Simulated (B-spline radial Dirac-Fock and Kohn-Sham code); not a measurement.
X-ray lines that fill the M4 vacancy in Th⁺

System: Th⁺, [Rn] 6d1 7s2.

Method: a relativistic independent-particle model: LDA orbitals of the hole state, radiative multipoles to third order, Auger rates from the Coulomb interaction with a continuum orbital, Dirac-Fock energies. Computed with a radial atomic solver.

```
       line  multipole  energy (eV)  width (meV)  share (%)
Mζ2 (M4-N2)         E1       2315.5         6.10       3.97
      M4-N3         E1       2519.3        0.558      0.364
 Mβ (M4-N6)         E1       3148.3          145       94.5
      M4-O2         E1       3257.4         1.37      0.896
      M4-O3         E1       3303.7        0.127     0.0826
      M4-P2         E1       3468.7        0.258      0.168
```

The listed lines hold 100.0 % of the radiative rate. The radiative width is 0.153 eV in the length form and 0.155 eV in the velocity form; the two differ because the transition energies are not eigenvalue differences of the potential that gave the orbitals.
